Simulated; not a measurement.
Species: Ac2+. Configuration: [Rn] 7s1 (the NIST ground configuration). All-electron calculation, Dirac Kohn-Sham, LDA (Slater exchange, Perdew-Wang correlation), spin-unpolarised, spherical densities, point nucleus. Program: a radial shooting solver on a logarithmic mesh with Libxc functionals.

Unscreened Slater integrals over Kohn-Sham orbitals (cm^-1). Large and small components are both included.

| integral | value |
|---|---|
| F0(7s1/2,7s1/2) | 53646 |
| F0(7s1/2,6p3/2) | 64078 |
| G1(7s1/2,6p3/2) | 8315.7 |
| F0(7s1/2,6p1/2) | 65221 |
| G1(7s1/2,6p1/2) | 5458.6 |
| F0(7s1/2,6s1/2) | 66209 |
| G0(7s1/2,6s1/2) | 3284.9 |
| F0(6p3/2,6p3/2) | 98274 |
| F2(6p3/2,6p3/2) | 53812 |
| F0(6p3/2,6p1/2) | 103650 |
| G2(6p3/2,6p1/2) | 54084 |
| F0(6p3/2,6s1/2) | 108210 |
| G1(6p3/2,6s1/2) | 64648 |
| F0(6p1/2,6p1/2) | 110470 |
| F0(6p1/2,6s1/2) | 116430 |
| G1(6p1/2,6s1/2) | 79631 |
| F0(6s1/2,6s1/2) | 123810 |

Time and hardware: the run behind this took 0.18 s on one thread (processor not recorded).
